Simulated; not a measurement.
The gradient vanishes at this geometry of C2H4Ge (drawn as C#[C][GeH3]).

```xyz
7

C      2.0838     0.0000     0.0000
C      0.8533     0.0000     0.0000
Ge    -1.1433     0.0000     0.0000
H      3.1511     0.0000     0.0000
H     -1.0943     1.5763     0.0000
H     -1.0943    -1.5763     0.0000
H     -2.7561     0.0000     0.0000
```
Charge 0, spin multiplicity 1.

A frequency calculation with frozen-core MP2/def2-TZVP, restricted follows. What does it show?

First-order saddle, 1762i cm⁻¹. Modes (cm⁻¹): 1762i, 122, 147, 386, 672, 720, 724, 780, 1082, 1266, 1775, 1980 (the lowest ones). The lowest imaginary mode moves mainly H7, H5, H6. Stepping along it and relaxing lowers the energy by 93.3 kcal/mol: the bonds are kept (that point against this one: C–Ge 1.90 against 2.00 Å; Ge–H 1.52 against 1.58/1.61 Å; sorted bond angles differing by up to 71°), and the point group is then C3v (minimum).  The drop is so large because the four bonds at Ge, held in one plane at the saddle, become tetrahedral.
